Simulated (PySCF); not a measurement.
These 2 structures share the formula C4H12BN. Computed with PBE0-D3(BJ)/def2-SVP geometry optimisation, gas phase in PySCF 2.14.0. Energies are electronic, without zero-point or thermal terms, for one conformer each. No frequencies were run at this level. Point groups hold within 0.08 Å.

Question: Order them by energy at this level, lowest first, and give relative energies in kJ/mol.
A. `CN(B(C)C)C`
B. `[CH3:1][NH:2][BH:3][CH:4]([CH3:5])[CH3:6]` with C1–N2–B3–C4 180°, N2–B3–C4–C5 1°

Answer: A (0.0), B (20.5).

As drawn, the higher has an N–H bond, which the lower lacks.

```csv
SMILES,E (Eh),E rel (kJ/mol),dipole (D),point group,"A, B, C (MHz)"
CB(C)N(C)C,-238.84232,0.0,1.31,near C2v,"4184, 3021, 1835"
CNBC(C)C,-238.83452,20.5,1.70,C1,"6722, 1779, 1523"
```

Question: How do the relative energies change in single points at PBE0/pcSseg-1 (no added dispersion term) on the same geometries?

Answer: 
| SMILES | PBE0-D3(BJ)/def2-SVP (kJ/mol) | PBE0/pcSseg-1 (kJ/mol) | shift |
| --- | --- | --- | --- |
| CB(C)N(C)C | 0.0 | 0.0 | 0.0 |
| CNBC(C)C | 20.5 | 20.3 | -0.2 |

Each column counts from its own lowest isomer. The order is unchanged; the largest shift is 0.2 kJ/mol.

Question: As an exercise, what shares would exp(−E/RT) give at 500 K from these electronic energies alone (no entropy, no degeneracies)?

Answer: RT = 4.157 kJ/mol: CB(C)N(C)C 99.3 %, CNBC(C)C 0.7 %.

Wall times with 18 atoms in the input: PBE0/pcSseg-1 NMR shielding (2 runs), 18 to 20 s each; PBE0-D3(BJ)/def2-SVP geometry optimisation (2 runs), 31 to 68 s each. They ran on one thread (processor not recorded). The times give a sense of scale, and aren't a controlled comparison.
